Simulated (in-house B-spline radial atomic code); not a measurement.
What moves the levels of the mendelevium ion Md⁺ ([Rn] 5f13 7s1)? Method: Dirac-Hartree-Fock, average of configuration, Fermi nucleus of rms radius 5.89206 fm. Calculated with an all-electron radial atomic-structure program (B-spline basis).

Baseline run (computed): total energy -35792.7520 hartree, 1s1/2 at -5390.329 hartree, 7s1/2 at -11.767 eV with <r> = 3.654 bohr.

Scaling the speed of light c (a factor of 100 is close to the non-relativistic limit):

```json
{"c/c0": "0.9", "ΔE (hartree)": "-1399.2", "7s1/2 level (eV)": "-12.8016", "7s1/2 <r> (bohr)": "3.392"}
{"c/c0": "0.98", "ΔE (hartree)": "-223.37", "7s1/2 level (eV)": "-11.9193", "7s1/2 <r> (bohr)": "3.611"}
{"c/c0": "1.02", "ΔE (hartree)": "202.88", "7s1/2 level (eV)": "-11.6325", "7s1/2 <r> (bohr)": "3.692"}
{"c/c0": "3", "ΔE (hartree)": "3449.7", "7s1/2 level (eV)": "-9.90214", "7s1/2 <r> (bohr)": "4.308"}
{"c/c0": "100", "ΔE (hartree)": "3763.6", "7s1/2 level (eV)": "-9.76745", "7s1/2 <r> (bohr)": "4.367"}
```

Changing the nucleus:

```json
{"nucleus": "Gaussian nucleus of rms radius 5.89206 fm", "ΔE (eV)": "-13.4"}
{"nucleus": "uniform spherical nucleus of rms radius 5.89206 fm", "ΔE (eV)": "2.62"}
{"nucleus": "Gaussian nucleus of rms radius 0.01 fm", "ΔE (eV)": "-1270"}
{"nucleus": "Fermi nucleus of rms radius 5.7742 fm", "ΔE (eV)": "-33.6"}
{"nucleus": "Fermi nucleus of rms radius 6.0099 fm", "ΔE (eV)": "33.8"}
```

A larger nucleus binds the electrons less, roughly as the density at the nucleus times the change of the nuclear <r²>. At equal rms radius the shape enters only through higher moments. A radius of 0.01 fm is nearly a point.

Q: The nuclear charge is raised by 0.1. What does the Hellmann-Feynman theorem predict for the energy, and what is found?

A: dE/dZ ≈ -Σ<1/r>, which is -938.583 at the start and -940.391 at the end; their mean times 0.1 is -93.949 hartree, and the two runs differ by -93.916 hartree. The gap comes from the finite nucleus, inside which the potential is weaker than 1/r.

Cost: 12 timed runs behind this took 1.9 to 5.2 s of wall time each (median 2.2 s), on one thread (processor not recorded).
